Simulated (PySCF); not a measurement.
Static response to an electric field

Compound: C4H5P3.
SMILES with atom numbers: `[CH3:1][c:2]1[p:3][cH:4][p:5][cH:6][p:7]1` (hydrogens: H8, H9, H10 on C1; H11 on C4; H12 on C6)

Structure used (GFN2-xTB), in Å, numbered top down from 1:
```xyz
12
C4H5P3 angstrom
C      2.1504   -0.1097    0.5271
C      0.6794   -0.0349    0.1873
P      0.0771    1.5896   -0.0078
C     -1.5919    1.4521   -0.4352
P     -2.6855    0.1365   -0.6859
C     -1.7432   -1.2824   -0.3908
P     -0.1009   -1.5880    0.0531
H      2.7447   -0.1547   -0.3875
H      2.4696    0.7699    1.0852
H      2.3744   -1.0020    1.1107
H     -2.0588    2.4251   -0.5777
H     -2.3142   -2.2022   -0.5044
```

Level: PBE0/def2-SVPD (PySCF), static field, nuclei fixed, core orbitals frozen in the response. The polarisability tensor in these axes (au):

```
x   151.74  -0.57  18.95
y    -0.57 134.99  -2.04
z    18.95  -2.04  80.27
```

Task: Diagonalise the tensor; give its mean and Δα, where Δα² is half the sum of the squared differences of the eigenvalues.

Result: Principal values 75.50, 135.00 and 156.50 au; mean 122.33 au = 18.13 Å³ = 20.17 × 10⁻⁴⁰ C²·m²/J; Δα = 72.68 au (59 % of the mean).

Task: What is the dipole moment, and where does it point?

Result: (0.70, -0.04, 0.09) D, 0.70 D in size, pointing from the negative to the positive side. Measured along this direction, the outermost atoms are P5 at the negative end and H8 at the positive end.

Task: Molar refractivity from α?

Result: Lorentz–Lorenz: R = (4π/3)N_A α = 2.5225 cm³/(mol·Å³) × 18.13 Å³ = 45.7 cm³/mol, in the limit of long wavelengths.

Task: Along which axes do the principal values lie, and how far do the nuclei extend along each?

Result: Largest value along (0.97, -0.05, 0.24), where the nuclei span 5.39 Å; middle along (0.05, 1.00, -0.02), 4.63 Å; least along (-0.24, 0.03, 0.97), 1.52 Å. The response follows the extents in order.

Task: What are the principal values of the traceless quadrupole moment, Θ = ½Σq(3rr − r²1), about the centre of nuclear charge?

Result: -1.79, -0.50, 2.29 D·Å. The values depend on the origin, since the dipole doesn't vanish. The electronic extent ⟨r²⟩ about the same centre is 1223 bohr², a root-mean-square distance of 2.15 Å for the 74 electrons.

Task: What depolarisation ratio follows for Rayleigh scattering of linearly polarised light, taking the static tensor?

Result: ρ = 3Δα²/(45ᾱ² + 4Δα²) = 15847.4/(673449 + 21129.9) = 0.0228.

Isolated species at its GFN2-xTB geometry, gas phase.

These values come from a run that also computed excited states. Rough CPU time on one thread of a shared machine: about 80 s (grids of density and orbitals included).

Time and hardware: the TDDFT PBE0/def2-SVPD run behind this (12 atoms in its input) needed 85 s of wall time on one thread (processor not recorded).
